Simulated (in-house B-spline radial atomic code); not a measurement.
Configurations of Th7+, with energies counted from [Xe] 4f14 5d10 6s2 (6p1/2)2 (6p3/2)1. Method: Dirac-Hartree-Fock, average of each configuration as written, Fermi nucleus of rms radius 5.7848 fm. Calculated with a radial B-spline atomic code at the basis-set limit. Energies include first-order Breit, QED and recoil terms.

Occupations are held fixed; configurations that lie above the ionisation limit could autoionise.

```json
{"configuration": "[Xe] 4f14 5d10 6s2 (6p3/2)3", "E - E(ref) (eV)": "19.69", "highest orbital": "6p3/2", "its <r> (bohr)": "1.742"}
{"configuration": "[Xe] 4f14 5d10 6s2 (6p3/2)2 (8f5/2)1", "E - E(ref) (eV)": "94.412", "highest orbital": "8f5/2", "its <r> (bohr)": "7.253"}
{"configuration": "[Xe] 4f14 (5d3/2)3 (5d5/2)6 6s2 (6p3/2)3 (7f7/2)1", "E - E(ref) (eV)": "173.71", "highest orbital": "7f7/2", "its <r> (bohr)": "4.926"}
{"configuration": "[Kr] 4d10 4f14 5s2 (5p1/2)1 (5p3/2)4 5d10 6s2 (6p3/2)3 (8d5/2)1", "E - E(ref) (eV)": "317.72", "highest orbital": "8d5/2", "its <r> (bohr)": "5.725"}
{"configuration": "[Xe] (4f5/2)6 (4f7/2)7 5d10 6s2 (6p3/2)3 (9d3/2)1", "E - E(ref) (eV)": "427.24", "highest orbital": "9d3/2", "its <r> (bohr)": "7.975"}
{"configuration": "[Kr] (4d3/2)4 (4d5/2)5 4f14 5s2 5p6 5d10 6s2 (6p1/2)2 (6p3/2)1 9s1", "E - E(ref) (eV)": "744.85", "highest orbital": "9s1/2", "its <r> (bohr)": "6.362"}
```

Question: Order these further configurations by energy, lowest first.
A. [Kr] 4d10 4f14 5s2 (5p1/2)1 (5p3/2)4 5d10 6s2 (6p1/2)2 (6p3/2)1 (7g9/2)1
B. [Xe] 4f14 5d10 6s1 (6p3/2)3 (8f7/2)1
C. [Xe] 4f14 5d10 6s2 (6p1/2)1 (6p3/2)2
D. [Xe] 4f14 5d10 6s2 (6p1/2)1 (6p3/2)1 (9d5/2)1
E. [Xe] (4f5/2)6 (4f7/2)7 5d10 6s2 (6p3/2)3 (10g7/2)1

Answer: C (9.2853 eV), D (84.964 eV), B (123.97 eV), A (305.18 eV), E (437.85 eV).

Question: How far above the reference does [Xe] 4f14 (5d3/2)4 (5d5/2)5 6s2 (6p1/2)1 (6p3/2)2 (10g9/2)1 lie?

Answer: 175.58 eV; its least bound orbital is 10g9/2 with <r> = 16.56 bohr.

Question: How far above the reference does [Kr] (4d3/2)3 (4d5/2)6 4f14 5s2 5p6 5d10 (5g9/2)1 6s2 (6p1/2)2 (6p3/2)1 lie?

Answer: 772.23 eV; its least bound orbital is 5g9/2 with <r> = 3.098 bohr.

Cost: 14 timed runs behind this took 1.4 to 2.1 s of wall time each (median 1.7 s), on one thread (processor not recorded).
